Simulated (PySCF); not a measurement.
Highest harmonic wavenumber (cm⁻¹) of eight silicon and germanium compounds: PBE-D3(BJ) beside PBE0-D3(BJ), computed with PySCF for isolated molecules in the bases named; differences from unrounded values. The eight are the first of their class met in an unordered collection, after screening for sound electronic states; none was chosen by its value. Each level has its own optimised geometry.

| molecule | basis | PBE0-D3(BJ) | PBE-D3(BJ) | difference |
|---|---|---|---|---|
| ClH₅O₂Si₂, SMILES O[SiH](O)[SiH2]Cl | def2-SVP | 3912 | (withheld) | (withheld) |
| Ge(H)2(Cl)(Et) (C2H7ClGe), SMILES C[CH2][GeH2][Cl] | def2-SVP | 3155 | (withheld) | (withheld) |
| CH6ClNSi3, SMILES [Si@H]1(Cl)C=N[SiH2][SiH2]1 | def2-SVP | 3016 | 2913 | -103 |
| CH9NOSi3, SMILES [SiH3][C@H]1N[SiH2]O[SiH2]1 | def2-SVP | 3635 | 3510 | -125 |
| C₂H₆N₂Si, SMILES [SiH](C#C)(N)N | def2-SVP | 3727 | 3596 | -131 |
| Ge(H)2(Cl)(OMe) (CH5ClGeO), SMILES [O](C)[GeH2][Cl] | def2-SVP | 3141 | 3042 | -98 |
| C3H4O2Si, SMILES C=C1OC(=O)[SiH2]1 | def2-SVP | 3291 | (withheld) | (withheld) |
| SiF₂ClBr, SMILES F[Si](F)(Cl)Br | def2-SVP | 996 | 959 | -37 |

### Question
What belongs in the gaps? (An estimate is asked for; the answer gives what the named calculation found.)

### Answer

- C3H4O2Si, SMILES C=C1OC(=O)[SiH2]1, PBE-D3(BJ): 3197
- C3H4O2Si, SMILES C=C1OC(=O)[SiH2]1, difference: -94
- ClH₅O₂Si₂, SMILES O[SiH](O)[SiH2]Cl, PBE-D3(BJ): 3740
- ClH₅O₂Si₂, SMILES O[SiH](O)[SiH2]Cl, difference: -172
- Ge(H)2(Cl)(Et) (C2H7ClGe), SMILES C[CH2][GeH2][Cl], PBE-D3(BJ): 3064
- Ge(H)2(Cl)(Et) (C2H7ClGe), SMILES C[CH2][GeH2][Cl], difference: -91

PBE-D3(BJ) lies below PBE0-D3(BJ) in 8 and above it in 0 of the eight; the mean signed difference is -106 and the largest -172 cm⁻¹.
